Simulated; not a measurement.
Cost and result for the atomization energy of `C=[CH][GeH]([OH])[SH]` (11 atoms, 10 bonds).

```xyz
11

C    -0.212   -1.521    1.116
C    -0.196   -1.173   -0.165
Ge    0.502    0.528   -0.732
O     1.128    1.258    0.766
S    -1.065    1.833   -1.623
H    -0.614   -2.477    1.441
H     0.179   -0.865    1.886
H    -0.594   -1.844   -0.922
H     1.598    0.466   -1.811
H     1.224    2.210    0.687
H    -1.949    1.586   -0.643
```

Total charge 0; spin multiplicity 1. Correlated methods include outer-core shells of Ge, which these sets cover unevenly. Scalar relativity is left out up to krypton. Geometry: relaxed with PBE0-D4/def2-TZVP. It is one conformer, not always the lowest. Program: an electronic-structure code. All runs use 4 threads of an AMD EPYC 9R45 on a shared host. Times are those of one run each, without the atoms' runs, and a repeat can differ threefold. Electronic energies, without spin–orbit coupling; frozen cores. CCSD(T)/CBS adds CCSD(T) − MP2 in def2-TZVPP to the MP2 limit, and its time is that of the two runs behind it. T1 = 0.012. With those shells the extrapolation isn't a true limit. B3LYP takes the VWN-RPA correlation (the form of Gaussian; ORCA's B3LYP/G).

CCSD(T)/CBS is a level of theory with its own doubt, some kJ/mol a heavy atom from the limit and from the frozen cores, so smaller differences don't rank the functionals.

```
                            level  functions  wall time  atomization (kJ/mol)  difference from CCSD(T)/CBS  per bond
           LDA (SPW92)/def2-TZVPP        267     0.65 s                4571.9                        578.7      57.9
  PBE-D4/def2-TZVPP (with forces)        267      1.2 s                4050.8                         57.6       5.8
          CAM-B3LYP-D4/def2-TZVPP        267      1.9 s                3975.5                        -17.7      -1.8
            r2SCANh-D4/def2-TZVPP        267      2.2 s                3963.9                        -29.3      -2.9
B3LYP-D4/def2-TZVPP (with forces)        267      2.4 s                3960.9                        -32.3      -3.2
                B2PLYP/def2-TZVPP        267      2.8 s                3928.7                        -64.5      -6.4
              PBE-QIDH/def2-TZVPP        267      2.9 s                3954.1                        -39.1      -3.9
                B97M-V/def2-TZVPP        267      3.4 s                4002.3                          9.1       0.9
                 CCSD(T)/def2-SVP        122      3.7 s                3736.8                       -256.4     -25.6
 ωB97M-V/def2-TZVPP (with forces)        267      4.9 s                3982.6                        -10.6      -1.1
                   MP2/def2-QZVPP        510       12 s                4013.8                         20.6       2.1
               CCSD(T)/def2-TZVPP        267       92 s                3894.9                        -98.3      -9.8
                CCSD(T)/CBS(def2)          –      100 s                3993.2                          0.0       0.0
```

The D4 term adds +41.5 kJ/mol with B3LYP and +21.9 kJ/mol with PBE0; it sums over pairs of atoms, weighted by their polarisabilities, and B3LYP, whose exchange is more repulsive, gets the larger term. In def2-TZVPP, CCSD(T) changes the Hartree–Fock value by +1054.3 kJ/mol (the triples alone add +68.7 kJ/mol) and MP2 changes it by +1116.1 kJ/mol; breaking electron pairs costs correlation energy, which Hartree–Fock lacks. From r2SCAN to r2SCAN0 (25 % exact exchange), in def2-TZVPP and without D4, the atomization energy moves by −70.9 kJ/mol: exact exchange takes away binding that semilocal exchange gives to molecules.

For some Ge, Se and Sn compounds the MP2-based and the directly extrapolated limit differ by 10 to 25 kJ/mol.
